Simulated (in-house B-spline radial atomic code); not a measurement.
The outermost shell (largest non-relativistic mean radius) with and without relativity; Dirac values are averaged over j. Computed with a B-spline radial code for spherical atoms: non-relativistic Hartree-Fock and Dirac-Hartree-Fock, averages of the configuration (point nuclei without relativity, finite nuclei with it).

For ions that NIST doesn't list, the configuration is carried over from the isoelectronic series.

| ion | configuration | outermost shell | radius non-relativistic (bohr) | radius Dirac (bohr) | radius change (%) | level non-relativistic (eV) | level Dirac (eV) | spin-orbit splitting (eV) |
| --- | --- | --- | --- | --- | --- | --- | --- | --- |
| K5+ | [Ne] 3s2 3p2 | 3p | 1.2038 | 1.2024 | -0.12039 | -97.730 | -97.785 | 0.38303 |
| Kr5+ | [Ar] 3d10 4s2 4p1 | 4p | 1.5668 | 1.5584 | -0.53205 | -76.795 | -77.07 | 1.0226 |
| Zr5+ | [Ar] 3d10 4s2 4p5 | 4p | 1.2954 | 1.2869 | -0.65956 | -96.778 | -97.216 | 2.106 |
| Ru5+ | [Kr] 4d3 | 4d | 1.3062 | 1.3147 | 0.65039 | -76.022 | -75.246 | 0.47033 |
| At5+ | [Xe] 4f14 5d10 6s2 | ? | ? | ? | ? | ? | ? | ? |
| Fm5+ | [Rn] 5f9 | ? | ? | ? | ? | ? | ? | ? |
| Rg5+ | [Rn] 5f14 6d5 7s1 | 7s | 2.5009 | 2.0653 | -17.416 | -51.361 | -63.477 | - |
| Fl5+ | [Rn] 5f14 6d7 7s2 | 7s | 2.3397 | 1.9001 | -18.791 | -55.345 | -70.097 | - |

Q: Fill in the row of At5+.

A: outermost shell: 6s; radius non-relativistic (bohr): 1.9962; radius Dirac (bohr): 1.8039; radius change (%): -9.633; level non-relativistic (eV): -64.751; level Dirac (eV): -72.272.

Q: Fill in the row of Fm5+.

A: outermost shell: 6p; radius non-relativistic (bohr): 1.5557; radius Dirac (bohr): 1.455; radius change (%): -6.4713; level non-relativistic (eV): -85.187; level Dirac (eV): -91.849; spin-orbit splitting (eV): 19.462.

Cost: 16 timed runs behind this took 0.03 to 2.1 s of wall time each (median 0.52 s), on one thread (processor not recorded).
